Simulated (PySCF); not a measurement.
Molecule: SMILES O=C(O)c1ccco1, C5H4O3.

Geometry (Å), atoms numbered from 1 in this order:
```xyz
12

O     2.279    1.166   -0.643
C     1.721    0.138   -0.350
O     2.346   -1.040   -0.252
C     0.287    0.054   -0.068
C    -0.665    1.039   -0.083
C    -1.888    0.406    0.270
C    -1.578   -0.911    0.472
O    -0.273   -1.130    0.269
H     3.276   -0.866   -0.457
H    -0.485    2.084   -0.323
H    -2.871    0.863    0.365
H    -2.172   -1.777    0.756
```

Geometry PBE0-D3(BJ)/def2-SVP throughout; GIAO in PySCF 2.14, gas phase, one conformer, non-relativistic; equivalent atoms averaged; basis pcSseg-1.

Problem. How do the shifts δ (against H2O, TMS at the same level) depend on the functional? (a selection of nuclei; ppm; last column core-seconds on shared hosts with different chips, so compare them loosely; the GGAs took longer than the global hybrids here, which isn't the general rule, and the cause wasn't traced)

Solution. 
| functional | kind | O8 | O3 | C2 | C7 | C4 | C5 | C6 | H12 | H9 | core-s |
| --- | --- | --- | --- | --- | --- | --- | --- | --- | --- | --- | --- |
| PBE | GGA | 315.1 | 212.9 | 156.6 | 146.2 | 146.0 | 123.5 | 116.1 | 7.31 | 5.43 | 20 |
| BP86 | GGA | 312.2 | 210.4 | 156.9 | 146.6 | 146.3 | 123.8 | 116.2 | 7.32 | 5.45 | 20 |
| KT2 | GGA | 297.6 | 200.7 | 149.9 | 139.9 | 138.8 | 115.8 | 108.6 | 7.35 | 5.27 | 20 |
| KT3 | GGA | 293.3 | 197.8 | 147.8 | 137.3 | 136.6 | 114.7 | 107.2 | 7.32 | 5.27 | 20 |
| B97-D | GGA | 302.2 | 203.7 | 153.3 | 142.7 | 142.3 | 120.4 | 112.5 | 7.29 | 5.45 | 20 |
| B3LYP | global hybrid | 312.6 | 205.0 | 161.5 | 150.6 | 149.3 | 127.5 | 118.2 | 7.37 | 5.58 | 13 |
| PBE0 | global hybrid | 308.3 | 201.4 | 160.9 | 150.1 | 147.8 | 127.2 | 117.7 | 7.45 | 5.68 | 12 |
| BHandHLYP | global hybrid | 302.6 | 192.4 | 165.0 | 154.2 | 150.2 | 131.0 | 118.8 | 7.51 | 5.83 | 13 |
| CAM-B3LYP | range-separated hybrid | 311.6 | 203.2 | 165.4 | 154.2 | 151.9 | 130.6 | 120.1 | 7.43 | 5.75 | 21 |

Problem. Which nucleus among those listed moves most, in ppm?

Solution. O8 (aromatic ring oxygen): from 293.3 ppm with KT3 to 315.1 ppm with PBE. The smallest spread is 0.22 ppm, at H12. Proton shifts span only some 12 ppm, so a few tenths of a ppm matter as much there as several ppm in carbon.
